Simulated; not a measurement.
`O[SiH2]C(O)Br`. Charge 0, multiplicity 1.

Cartesian coordinates in Å:
```
O 1.257 0.662 -1.112
Si 0.972 -0.017 0.361
C -0.887 -0.379 0.424
O -1.365 -1.146 -0.604
Br -1.690 1.488 0.385
H 0.839 1.515 -1.257
H 1.728 -1.292 0.357
H 1.345 0.840 1.511
H -1.278 -0.777 1.358
H -0.922 -0.894 -1.423
```

(1) List the harmonic frequencies (cm⁻¹, unscaled) at PBE0-D4/def2-TZVP. (An estimate is asked.)

(2) Is this a minimum?

(3) Give the ideal-gas thermochemistry at 298.15 K and 1 bar (rigid rotor, harmonic oscillator; point group C1, symmetry number 1).

(4) Rotational constants (cm⁻¹)?

## Answers

(1) Computed: 66, 125, 188, 281, 342, 419, 507, 545, 619, 675, 723, 848, 911, 920, 958, 1075, 1179, 1243, 1424, 2244, 2252, 3144, 3796, 3877.

(2) Yes, all 24 modes are real.

(3) Zero-point energy 169.6 kJ/mol; H(298) − E = 190.7 kJ/mol; entropy 357.3 J/(mol·K), of which translation 171.9, rotation 117.9, vibration 67.4; G(298) − E = 84.2 kJ/mol. Modes under 100 cm⁻¹ are hindered rotations or soft bends, so the harmonic entropy is rough.

(4) 0.1225, 0.05116, 0.04315.

Wall-clock times of runs on this molecule (10 atoms): PBE0-D4/def2-TZVP relaxation, 46 s; PBE0-D4/def2-TZVP vibrational analysis, 3 min. They ran on 4 threads of Arm Neoverse V2. The hosts were shared with other jobs. The program was a development build.
